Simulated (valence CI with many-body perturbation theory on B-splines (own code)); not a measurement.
Results of a calculation; reference values are marked as such.
## From CI to CI+MBPT in No70+

Level of theory: relativistic CI+MBPT: four valence electrons over a frozen Dirac-Fock core [Ar] 3d10, a basis of 11 s, 11 p, 9 d, 7 f, 5 g, 2 h, 1 i functions for each j, with the one-electron correlation potential Σ1, the two-electron term Σ2, the three-electron term Σ3, Breit, model QED; selected CI, second order for the rest (own B-spline code, finite nucleus).

The last digits are not significant, and no measured levels were compared; by estimate large intervals hold to a few tenths of a per cent, small ones and those within an open d or f shell to about a per cent.

Each rung adds one term. CI alone is the Dirac-Coulomb CI over the frozen core; QED comes last and gives the full result, which names the levels. Energies are above (4s^2 4p1/2^2) J=0 on the same rung, in eV.

Levels are named by their leading jj configuration (3d3/2^4 stands for four electrons in 3d with j = 3/2), which in mixed levels can hold well under half, so a name can repeat and another be missing. Letters in brackets count levels of one name in rising energy.

| Level | CI alone | + Σ1 | + Σ2 | + Σ3 | + Breit | Full |
| --- | --- | --- | --- | --- | --- | --- |
| (4s^2 4p1/2 4p3/2) J=1 | 551.1 | 551.8 | 552.3 | 552.3 | 546.3 | 546.4 |
| (4s^2 4p1/2 4p3/2) J=2 | 557.8 | 558.5 | 558.9 | 558.9 | 552.7 | 552.8 |
| (4s 4p1/2^2 4p3/2) J=2 | 730.9 | 731.4 | 731.8 | 731.9 | 729.8 | 725.5 |
| (4s 4p1/2^2 4p3/2) J=1 | 753.7 | 754.1 | 753.9 | 753.9 | 751.7 | 747.7 |
| (4s^2 4p1/2 4d3/2) J=2 | 809.3 | 809.5 | 809.8 | 809.8 | 803.2 | 802.1 |
| (4s^2 4p1/2 4d3/2) J=1 | 841.4 | 841.7 | 840.6 | 840.6 | 834.3 | 833.0 |
| (4s^2 4p1/2 4d5/2) J=2 | 934.2 | 934.7 | 934.2 | 934.2 | 926.0 | 925.1 |
| (4s^2 4p1/2 4d5/2) J=3 | 936.2 | 936.7 | 936.4 | 936.4 | 928.0 | 927.1 |
| (4s 4p1/2^2 4d3/2) J=1 | 990.8 | 990.8 | 990.9 | 991.0 | 988.7 | 983.2 |
| (4s 4p1/2^2 4d3/2) J=2 | 997.6 | 997.6 | 997.7 | 997.7 | 995.3 | 989.7 |
| (4s 4p1/2^2 4d5/2) J=3 | 1111.7 | 1111.9 | 1111.5 | 1111.6 | 1107.2 | 1102.0 |
| (4s^2 4p3/2^2) J=2 | 1113.9 | 1115.3 | 1116.1 | 1116.2 | 1104.2 | 1104.4 |
| (4s 4p1/2^2 4d5/2) J=2 | 1124.6 | 1124.9 | 1124.3 | 1124.3 | 1120.1 | 1114.9 |
| (4s^2 4p3/2^2) J=0 | 1128.5 | 1129.8 | 1130.5 | 1130.5 | 1118.7 | 1119.0 |
| (4s^2 4p1/2 4f5/2) J=3 | 1207.3 | 1207.7 | 1207.3 | 1207.3 | 1197.9 | 1196.8 |
| (4s^2 4p1/2 4f5/2) J=2 | 1217.8 | 1218.2 | 1217.7 | 1217.6 | 1208.6 | 1207.4 |
| (4s^2 4p1/2 4f7/2) J=3 | 1248.2 | 1248.8 | 1248.3 | 1248.1 | 1238.0 | 1236.9 |
| (4s^2 4p1/2 4f7/2) J=4 | 1248.9 | 1249.5 | 1249.2 | 1249.0 | 1238.5 | 1237.5 |
| (4s 4p1/2 4p3/2^2) J=2 [a] | 1273.4 | 1274.5 | 1275.7 | 1275.8 | 1267.8 | 1263.7 |

(1) How does the ionisation energy move along the ladder, and which term matters most?

Results:

(1) CI alone 5762.9, + Σ1 5765.4, + Σ2 5766.2, + Σ3 5766.0, + Breit 5754.6, + QED 5753.8 eV. The largest step is Breit, -11.3 eV. NIST lists 5750 ± 60 eV (theoretical).

Run time: the run behind this took 3 min on one thread of Intel Xeon 6975P-C (Granite Rapids). The host was shared with other jobs.
